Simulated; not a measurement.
Input (B3LYP-D3(BJ)/def2-TZVP):

Input:
```yaml
crystal:
  periodic: [false, false, false]
  atoms:
    - {symbol: C, position_ang: [-1.25817873, 0.02545218, -0.37077948]}
    - {symbol: C, position_ang: [-0.13067133, -0.09497931, 0.37961279]}
    - {symbol: C, position_ang: [1.15184002, 0.32334002, 0.02976897]}
    - {symbol: Cl, position_ang: [2.49972780, -0.42426120, 0.96515242]}
    - {symbol: H, position_ang: [-1.22242260, 0.36937675, -1.39532339]}
    - {symbol: H, position_ang: [-2.24322163, -0.09896118, 0.05802454]}
    - {symbol: H, position_ang: [-0.26055470, -0.41814781, 1.41361339]}
    - {symbol: H, position_ang: [1.44865151, 0.34648440, -1.01632615]}
basis:
  gaussian:
    orbitals: def2-TZVP
hamiltonian:
  xc: b3lyp
  dispersion: d3bj
total_charge: -1
relax: {f_tol: 0.002, max_steps: 150}
```

Output:

```
Functional definition: B3LYP
integrals: 0.06 GiB planned
979 factors; their error is unknown
mean field: 0.62 GiB planned
mean field evaluation 1: about -15692.9504 eV, gradient 5.2e1 eV
mean field evaluation 2: about -15679.6255 eV, gradient 8.3e1 eV
mean field evaluation 4: about -15699.5451 eV, gradient 1.1e1 eV
mean field evaluation 8: about -15699.8633 eV, gradient 2.2e-1 eV
mean field evaluation 16: about -15699.8824 eV, gradient 3.1e-4 eV
mean field -15699.88242736 eV, -576.9600374430 hartree, gradient 3.1e-5 eV, S^2 0.000000; 0 other end points of the search recorded, 0 dependent functions left out
the calculation of the forces begins
reference -15699.88267750 eV, -576.9600466356 hartree; 20, 20 occupied and 134, 134 virtual orbitals, 979 factors
relax step   1: F+E_penalty+E_count = -15700.15334224 eV  Δ(F+E_penalty+E_count) = +0.000e0 eV  max|allowed force component| = 8.527e-1 eV/Å  Δτ_max = 0.0000 Å  (30 SCF iters, accepted)
these checks for a lower state are left out or cut short: starts, cluster_reference, orbital_swaps, neighbouring_geometries, increment
integrals: 0.06 GiB planned
979 factors; their error is unknown
mean field: 0.62 GiB planned
mean field -15699.90804260 eV, -576.9609787858 hartree, gradient 1.1e-5 eV, S^2 0.000000; 0 other end points of the search recorded, 0 dependent functions left out
the calculation of the forces begins
reference -15699.90829218 eV, -576.9609879574 hartree; 20, 20 occupied and 134, 134 virtual orbitals, 979 factors
relax step   2: F+E_penalty+E_count = -15700.17701197 eV  Δ(F+E_penalty+E_count) = -2.367e-2 eV  max|allowed force component| = 4.313e-1 eV/Å  Δτ_max = 0.0821 Å  (31 SCF iters, accepted)
these checks for a lower state are left out or cut short: starts, cluster_reference, orbital_swaps, neighbouring_geometries, increment
integrals: 0.06 GiB planned
979 factors; their error is unknown
mean field: 0.62 GiB planned
mean field evaluation 32: about -15699.9238 eV, gradient 1.4e-5 eV
mean field -15699.92381398 eV, -576.9615583731 hartree, gradient 1.4e-5 eV, S^2 0.000000; 0 other end points of the search recorded, 0 dependent functions left out
the calculation of the forces begins
reference -15699.92406415 eV, -576.9615675669 hartree; 20, 20 occupied and 134, 134 virtual orbitals, 979 factors
relax step   3: F+E_penalty+E_count = -15700.19229709 eV  Δ(F+E_penalty+E_count) = -1.529e-2 eV  max|allowed force component| = 2.540e-1 eV/Å  Δτ_max = 0.0434 Å  (32 SCF iters, accepted)
these checks for a lower state are left out or cut short: starts, cluster_reference, orbital_swaps, neighbouring_geometries, increment
integrals: 0.06 GiB planned
979 factors; their error is unknown
mean field: 0.62 GiB planned
mean field -15699.92670294 eV, -576.9616645404 hartree, gradient 1.4e-5 eV, S^2 0.000000; 0 other end points of the search recorded, 0 dependent functions left out
the calculation of the forces begins
reference -15699.92695361 eV, -576.9616737524 hartree; 20, 20 occupied and 134, 134 virtual orbitals, 979 factors
relax step   4: F+E_penalty+E_count = -15700.19499668 eV  Δ(F+E_penalty+E_count) = -2.700e-3 eV  max|allowed force component| = 1.155e-1 eV/Å  Δτ_max = 0.0184 Å  (33 SCF iters, accepted)
these checks for a lower state are left out or cut short: starts, cluster_reference, orbital_swaps, neighbouring_geometries, increment
integrals: 0.06 GiB planned
979 factors; their error is unknown
mean field: 0.62 GiB planned
mean field -15699.92788218 eV, -576.9617078767 hartree, gradient 1.4e-5 eV, S^2 0.000000; 0 other end points of the search recorded, 0 dependent functions left out
the calculation of the forces begins
reference -15699.92813296 eV, -576.9617170928 hartree; 20, 20 occupied and 134, 134 virtual orbitals, 979 factors
relax step   5: F+E_penalty+E_count = -15700.19598039 eV  Δ(F+E_penalty+E_count) = -9.837e-4 eV  max|allowed force component| = 3.074e-2 eV/Å  Δτ_max = 0.0105 Å  (34 SCF iters, accepted)
these checks for a lower state are left out or cut short: starts, cluster_reference, orbital_swaps, neighbouring_geometries, increment
integrals: 0.06 GiB planned
979 factors; their error is unknown
mean field: 0.62 GiB planned
mean field -15699.92793931 eV, -576.9617099761 hartree, gradient 1.4e-5 eV, S^2 0.000000; 0 other end points of the search recorded, 0 dependent functions left out
the calculation of the forces begins
reference -15699.92819005 eV, -576.9617191909 hartree; 20, 20 occupied and 134, 134 virtual orbitals, 979 factors
relax step   6: F+E_penalty+E_count = -15700.19607758 eV  Δ(F+E_penalty+E_count) = -9.718e-5 eV  max|allowed force component| = 1.590e-2 eV/Å  Δτ_max = 0.0029 Å  (35 SCF iters, accepted)
these checks for a lower state are left out or cut short: starts, cluster_reference, orbital_swaps, neighbouring_geometries, increment
integrals: 0.06 GiB planned
979 factors; their error is unknown
mean field: 0.62 GiB planned
mean field -15699.92805576 eV, -576.9617142558 hartree, gradient 1.3e-5 eV, S^2 0.000000; 0 other end points of the search recorded, 0 dependent functions left out
the calculation of the forces begins
reference -15699.92830660 eV, -576.9617234739 hartree; 20, 20 occupied and 134, 134 virtual orbitals, 979 factors
relax step   7: F+E_penalty+E_count = -15700.19606460 eV  Δ(F+E_penalty+E_count) = +1.297e-5 eV  max|allowed force component| = 4.049e-2 eV/Å  Δτ_max = 0.0060 Å  (34 SCF iters, rejected (line search))
these checks for a lower state are left out or cut short: starts, cluster_reference, orbital_swaps, neighbouring_geometries, increment
integrals: 0.06 GiB planned
979 factors; their error is unknown
mean field: 0.62 GiB planned
mean field evaluation 64: about -15699.9277 eV, gradient 4.1e-1 eV
mean field -15699.92799288 eV, -576.9617119449 hartree, gradient 1.4e-5 eV, S^2 0.000000; 0 other end points of the search recorded, 0 dependent functions left out
the calculation of the forces begins
reference -15699.92824363 eV, -576.9617211599 hartree; 20, 20 occupied and 134, 134 virtual orbitals, 979 factors
relax step   8: F+E_penalty+E_count = -15700.19611924 eV  Δ(F+E_penalty+E_count) = -4.167e-5 eV  max|allowed force component| = 5.464e-3 eV/Å  Δτ_max = 0.0030 Å  (33 SCF iters, accepted)
these checks for a lower state are left out or cut short: starts, cluster_reference, orbital_swaps, neighbouring_geometries, increment
integrals: 0.06 GiB planned
979 factors; their error is unknown
mean field: 0.62 GiB planned
mean field -15699.92805123 eV, -576.9617140894 hartree, gradient 1.3e-5 eV, S^2 0.000000; 0 other end points of the search recorded, 0 dependent functions left out
the calculation of the forces begins
reference -15699.92830206 eV, -576.9617233073 hartree; 20, 20 occupied and 134, 134 virtual orbitals, 979 factors
relax step   9: F+E_penalty+E_count = -15700.19613150 eV  Δ(F+E_penalty+E_count) = -1.226e-5 eV  max|allowed force component| = 7.125e-3 eV/Å  Δτ_max = 0.0041 Å  (34 SCF iters, accepted)
these checks for a lower state are left out or cut short: starts, cluster_reference, orbital_swaps, neighbouring_geometries, increment
integrals: 0.06 GiB planned
979 factors; their error is unknown
mean field: 0.62 GiB planned
mean field -15699.92804217 eV, -576.9617137562 hartree, gradient 1.4e-5 eV, S^2 0.000000; 0 other end points of the search recorded, 0 dependent functions left out
the calculation of the forces begins
reference -15699.92829298 eV, -576.9617229733 hartree; 20, 20 occupied and 134, 134 virtual orbitals, 979 factors
relax step  10: F+E_penalty+E_count = -15700.19613418 eV  Δ(F+E_penalty+E_count) = -2.678e-6 eV  max|allowed force component| = 5.908e-3 eV/Å  Δτ_max = 0.0012 Å  (34 SCF iters, accepted)
these checks for a lower state are left out or cut short: starts, cluster_reference, orbital_swaps, neighbouring_geometries, increment
integrals: 0.06 GiB planned
979 factors; their error is unknown
mean field: 0.62 GiB planned
mean field -15699.92803628 eV, -576.9617135397 hartree, gradient 1.4e-5 eV, S^2 0.000000; 0 other end points of the search recorded, 0 dependent functions left out
the calculation of the forces begins
reference -15699.92828710 eV, -576.9617227575 hartree; 20, 20 occupied and 134, 134 virtual orbitals, 979 factors
relax step  11: F+E_penalty+E_count = -15700.19613248 eV  Δ(F+E_penalty+E_count) = +1.699e-6 eV  max|allowed force component| = 3.339e-3 eV/Å  Δτ_max = 0.0013 Å  (35 SCF iters, rejected (line search))
these checks for a lower state are left out or cut short: starts, cluster_reference, orbital_swaps, neighbouring_geometries, increment
integrals: 0.06 GiB planned
979 factors; their error is unknown
mean field: 0.62 GiB planned
mean field evaluation 96: about -15699.9280 eV, gradient 1.4e-5 eV
mean field -15699.92804835 eV, -576.9617139833 hartree, gradient 1.4e-5 eV, S^2 0.000000; 0 other end points of the search recorded, 0 dependent functions left out
the calculation of the forces begins
reference -15699.92829917 eV, -576.9617232010 hartree; 20, 20 occupied and 134, 134 virtual orbitals, 979 factors
relax step  12: F+E_penalty+E_count = -15700.19613513 eV  Δ(F+E_penalty+E_count) = -9.459e-7 eV  max|allowed force component| = 5.571e-4 eV/Å  Δτ_max = 0.0004 Å  (35 SCF iters, accepted)
integrals: 0.06 GiB planned
979 factors; their error is unknown
mean field: 0.62 GiB planned
mean field -15699.92804835 eV, -576.9617139833 hartree, gradient 1.4e-5 eV, S^2 0.000000; 1 other end points of the search recorded, 0 dependent functions left out
the calculation of the forces begins
reference -15699.92829917 eV, -576.9617232010 hartree; 20, 20 occupied and 134, 134 virtual orbitals, 979 factors
Total energy: -15700.19638595 eV, -576.9715752085 hartree
Atom 0 at    -1.287846     0.013175    -0.383933 Å, force     0.000500    -0.000100     0.000557 eV/Å
Atom 1 at    -0.129618    -0.053743     0.361299 Å, force    -0.000196    -0.000285    -0.000412 eV/Å
Atom 2 at     1.174975     0.319962     0.032516 Å, force    -0.000189     0.000190    -0.000290 eV/Å
Atom 3 at     2.517606    -0.478504     0.992412 Å, force    -0.000114     0.000017    -0.000018 eV/Å
Atom 4 at    -1.284183     0.345521    -1.417806 Å, force     0.000066     0.000014     0.000090 eV/Å
Atom 5 at    -2.255023    -0.114558     0.087382 Å, force     0.000209     0.000087     0.000054 eV/Å
Atom 6 at    -0.248965    -0.394040     1.391759 Å, force    -0.000321     0.000104    -0.000178 eV/Å
Atom 7 at     1.498224     0.390490    -0.999887 Å, force     0.000046    -0.000026     0.000197 eV/Å
Dipole moment:     0.337682    -0.177734     0.138971 e Å
```
